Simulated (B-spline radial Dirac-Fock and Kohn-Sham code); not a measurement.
**Scattering functions of Os**

System: neutral osmium, configuration [Xe] 4f14 5d8 (an excited configuration).

Model: relativistic Hartree-Fock (Dirac-Fock) wave functions, averaged over the configuration. Program: a radial B-spline solver. f₀ is the Fourier transform of the spherical electron density, S the Waller-Hartree incoherent function, and s = sin θ/λ. The electron scattering factor follows from the Mott-Bethe formula f_e = 0.023934 Å⁻¹·(Z − f₀)/s².

```
s (Å⁻¹)      f₀       S  f_e (Å)
      0  76.000   0.000        –
   0.05  74.931   1.334   10.236
    0.1  72.146   4.234    9.225
   0.15  68.467   7.182    8.013
    0.2  64.528   9.787    6.864
   0.25  60.658  12.211    5.875
    0.3  57.001  14.585    5.053
   0.35  53.609  16.924    4.375
    0.4  50.489  19.196    3.816
   0.45  47.627  21.364    3.353
    0.5  44.997  23.402    2.968
    0.6  40.321  27.035    2.372
    0.7  36.260  30.123    1.941
    0.8  32.681  32.810    1.620
    0.9  29.518  35.231    1.373
      1  26.744  37.469    1.179
    1.1  24.347  39.559    1.022
    1.2  22.310  41.523    0.892
    1.4  19.185  45.136    0.694
    1.6  17.033  48.381    0.551
    1.8  15.482  51.254    0.447
      2  14.239  53.734    0.370
    2.5  11.544  58.404    0.247
      3   9.141  61.588    0.178
    3.5   7.288  63.954    0.134
      4   6.058  65.817    0.105
      5   4.785  68.560    0.068
      6   4.038  70.445    0.048
```

f₀ starts at the number of electrons, 76, and has fallen to half at s ≈ 0.66 Å⁻¹. The sum of ⟨r²⟩ over the electrons is 60.35 bohr². It fixes the forward electron scattering factor, f_e(0) = (a₀/3)Σ⟨r²⟩ = 10.645 Å.

Values without a named source are computed, but for edge energies of neutral atoms, which are taken from tables.
